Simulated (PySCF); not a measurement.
# ORD: SMILES N#CC[C@@H]1SC[C@@H]1[S-], [C$_{5}$H$_{6}$NS$_{2}$]-, charge -1

Cartesian coordinates in Å; atom numbers follow the order of the lines, from 1:
```xyz
14

N     3.682   -0.385    0.256
C     2.613   -0.085   -0.040
C     1.283    0.275   -0.397
C     0.229   -0.528    0.360
S    -0.730   -1.670   -0.712
C    -1.865   -0.251   -0.489
C    -1.046    0.303    0.682
S    -0.855    2.066    0.711
H     1.069    1.336   -0.124
H     1.152    0.176   -1.478
H     0.665   -1.047    1.217
H    -1.835    0.397   -1.365
H    -2.892   -0.547   -0.276
H    -1.471   -0.042    1.634
```

Total charge -1.

Method used: PySCF 2.14.0, TDDFT wB97X-D/aug-cc-pVDZ circular dichroism and optical rotation, one conformer, gas phase. Geometry: GFN2-xTB.

The molecule is flexible and this is one conformer; a measurement averages over conformers. For a gas-phase anion, states above the detachment energy (about 3.0 eV, taken as minus the energy of the highest occupied orbital) lie in the continuum and depend on the basis.

Stereocentres: C4 S, C7 S.

Q: Give the optical rotatory dispersion at 633, 589.3, 546, 436, 405 nm.

A: [α] in deg dm⁻¹ (g/mL)⁻¹:
| λ (nm) | origin-invariant length gauge | modified velocity gauge | length gauge (centre of mass) | isotropic polarisability (au) |
| --- | --- | --- | --- | --- |
| 633 | -396.8 | -393.8 | -396.9 | 133.8 |
| 589.3 | -472.9 | -469.7 | -472.8 | 135.2 |
| 546 | -574.1 | -571.0 | -573.6 | 137.1 |
| 436 | -1081.2 | -1081.3 | -1075.2 | 147.0 |
| 405 | -1355.2 | -1357.7 | -1342.0 | 153.4 |

Q: And for the mirror image at 589.3 nm?

A: +472.9 deg dm⁻¹ (g/mL)⁻¹ (origin-invariant length gauge): the same size and the opposite sign.

Q: What is the molar rotation [Φ] = [α]·M/100 of the geometry above at 589.3 nm?

A: With M = 144.23 g/mol, -682.0 deg cm² dmol⁻¹ (origin-invariant length gauge).

The first excitation lies at 3.67 eV (338 nm) with R = +11.4 × 10⁻⁴⁰ esu² cm² (velocity form).

The PySCF run behind this (14 atoms in its input) took 2.9 min on one thread of Arm Neoverse V1, with a peak memory of 1.1 GiB. The host was shared with other jobs, which can slow a run.
